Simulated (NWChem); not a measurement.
```json
[
 {"": "A", "SMILES": "O[Si@H](F)Cl", "formula": "SiH2OClF", "geometry optimised at": "PBE0/def2-SVP"},
 {"": "B", "SMILES": "OC[SiH](O)O", "formula": "CH6O3Si", "geometry optimised at": "PBE0/def2-SVP"},
 {"": "C", "SMILES": "[OH][Mo](=[S])(=[S])[SH]", "formula": "MoH2S3O", "geometry optimised at": "PBE0/def2-SVP"},
 {"": "D", "SMILES": "[SH][Pb][I]", "formula": "PbHSI, singlet", "geometry optimised at": "PBE0/def2-SVP"}
]
```

Rank by dipole moment, lowest first, as NWChem gives it at B3LYP/def2-SVP; def2 core potentials past Kr. Flexible species stand in one conformer each, which need not be the lowest.

A (1.19 D), B (1.78 D), C (2.12 D), D (4.31 D)
